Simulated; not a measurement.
Spin states of [NbO]+, started linear. Each multiplicity (1, 5) was relaxed separately, from its own PBE0/def2-TZVP with def2 ECPs geometry; that of the singlet:

```xyz
2

Nb     0.0279    -0.0028    -0.8179
O     -0.0279     0.0028     0.8179
```

Charge 1. Energies are electronic, without zero-point terms. Runs at multiplicity 3 are not shown (unconverged, doubtful or too high), so this orders the listed states alone. The multiplicity alone is fixed; the spatial state is the one that the search reached.

Results with frozen-core CCSD(T)/def2-TZVP with def2 ECPs (unrestricted):

```csv
state,ΔE (kcal/mol),<S²> of the reference,point group,bonding,Hessian
broken-symmetry M_S = 0 state,0.0,1.00,C∞v,same bonds,minimum
quintet,86.2,6.01,C∞v,same bonds,minimum
```

- broken-symmetry M_S = 0 state: Bonds (Å): Nb1–O2 1.665.
- quintet: Distances (Å): Nb1–O2 1.943.

Frozen orbitals beyond the core potentials: 1. Spin–orbit coupling is left out, which matters for heavy atoms.
broken-symmetry M_S = 0 state: With <S²> = 1.00 for the reference, this M_S = 0 solution mixes singlet and triplet and is not a pure singlet.
